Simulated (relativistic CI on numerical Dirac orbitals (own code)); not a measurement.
**What each ingredient does to the levels of At48+**

Base calculation: Dirac-Coulomb-Breit CI, KLI orbitals optimised for each configuration, a model potential for QED, unscaled Slater integrals.

Configurations in the expansion (outside the closed core [Ar] 3d10): 4s²4p⁶4d, 4s²4p⁶4f, 4s²4p⁵4d², 4s²4p⁵4d4f, 4s4p⁶4d², 4s4p⁶4d4f, 4s²4p⁶5s, 4s²4p⁶5p, 4s²4p⁶5d, 4p⁶4d²4f, 4s²4p⁵4d5s, 4s²4p⁶5f, 4s²4p⁵4d5p, 4s4p⁶4f5s, 4s²4p⁶5g, 4s²4p⁵4d5d, 4s4p⁶4d5s, 4p⁶4d³, 4p⁵4d⁴, 4p⁵4d³4f, 4p⁶4d4f², 4p⁶4f³, 4p⁵4d²4f², 4p⁵4d4f³, 4p⁶4f²5s, 4s4p⁶4f², 4s4p⁵4f³, 4s4p⁶4f5p, 4s4p⁵4f²5p, 4p⁶4f²5p. Double excitations out of closed p, d and f shells are left out; levels of such configurations are missing from the list, as are those of other unlisted configurations, and high levels can miss mixing partners. These lack a partner that the ground configuration has and come out too high: 4s²4p⁵4d5s, 4s²4p⁵4d5p, 4s²4p⁵4d5d, 4s²4p⁶5d, 4s²4p⁶5f.

Variants: (1) non-relativistic limit; (2) only the first 3 configurations. Shifts of the energy above 4s²4p⁶4d ²D3/2, in eV, for the lowest level and the first level of each name with at least 55 % of one term (blank where a level changes its place among those of its configuration and J or its character, or is not in the variant):

```
            Level     Base     Δ(1)    Δ(2)
   4s²4p⁶4d ²D3/2    0.000    0.000   0.000
   4s²4p⁶4d ²D5/2   40.250  -40.250  +0.025
 4s²4p⁵4d² ⁴D°1/2  194.557  -20.340  -2.152
 4s²4p⁵4d² ⁴G°9/2  233.634  -53.381  -1.695
4s²4p⁵4d² ²H°11/2  239.148           -1.609
 4s²4p⁵4d² ²G°9/2  249.191           -1.991
 4s²4p⁵4d² ²P°1/2  272.109  -81.874  -1.961
4s²4p⁵4d² ⁴G°11/2  273.822           -1.600
  4s²4p⁶4f ²F°5/2  295.564  -39.654  -1.959
 4s²4p⁵4d4f ⁴G5/2  459.787  -54.502        
 4s²4p⁵4d4f ⁴D1/2  472.041  -58.604
```

At this charge energies of transitions that change n are usually good to better than 1 %, and those within a shell (Δn = 0) to a few per cent.

Ionisation energy from the two ground configurations alone: base 2575.94 eV. The NIST ASD value (theoretical) is 2576 eV.

LS names give the leading component of a level, which can be under half, so a name can repeat, a term be missing and a line seem to break the LS rules.

Timing: 3 timed runs behind this needed 0.14 to 13 s of wall time each, on one thread of Arm Neoverse V2. The hosts were shared with other jobs, which can slow a run.
